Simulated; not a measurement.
Kinetic energies: the exact non-interacting value of the Kohn-Sham orbitals and orbital-free approximations, as 100 (|E| - |E exact|)/|E exact|, negative where the magnitude is too small. Species: Kr [Kr]; Ra [Rn] 7s2; Au [Xe] 4f14 5d10 6s1; La46+ [Ne] 3s1; Tl3+ [Xe] 4f14 5d10. Calculated with a radial shooting solver on a logarithmic mesh with Libxc functionals: non-relativistic Kohn-Sham, exchange-only LDA, spin-polarised, spherical densities, point nucleus. Every spin shell is full or empty, so the densities are truly spherical. Functionals are evaluated on that one density, not self-consistently.

| functional | Kr | Ra | Au | La46+ | Tl3+ |
|---|---|---|---|---|---|
| exact (hartree) | 2746.87 | 23079.5 | 17852.6 | 6139.93 | 18946.8 |
| Thomas-Fermi | -5.88 | -4.46 | -4.65 | -6.26 | -4.60 |
| von Weizsacker | -53.71 | -65.74 | -64.47 | -45.42 | -64.76 |
| TF + vW | +40.41 | +29.80 | +30.89 | +48.33 | +30.64 |
| TF + vW/9 | -0.74 | -0.66 | -0.70 | -0.19 | -0.68 |
| TF + vW/5 | +3.38 | +2.39 | +2.46 | +4.66 | +2.45 |
| LC94 | +0.03 | +0.04 | +0.01 | +0.48 | +0.02 |
| APBEK | +0.10 | +0.06 | +0.03 | +0.56 | +0.04 |
| revAPBEK | +0.32 | +0.19 | +0.17 | +0.86 | +0.18 |
| Perdew 92 | -0.73 | -0.65 | -0.69 | -0.18 | -0.68 |
| Pearson | -1.07 | -0.80 | -0.85 | -1.02 | -0.84 |
| LKT | +21.73 | +15.35 | +15.96 | +27.47 | +15.82 |
| PG1 | +17.16 | +11.95 | +12.44 | +22.30 | +12.33 |
| DePristo-Kress | -0.09 | -0.19 | -0.21 | +0.44 | -0.20 |
| Ernzerhof | -0.40 | -0.46 | -0.49 | +0.48 | -0.48 |

Run times: 5 timed runs behind this took 0.13 to 0.43 s of wall time each (median 0.38 s), on one thread (processor not recorded).
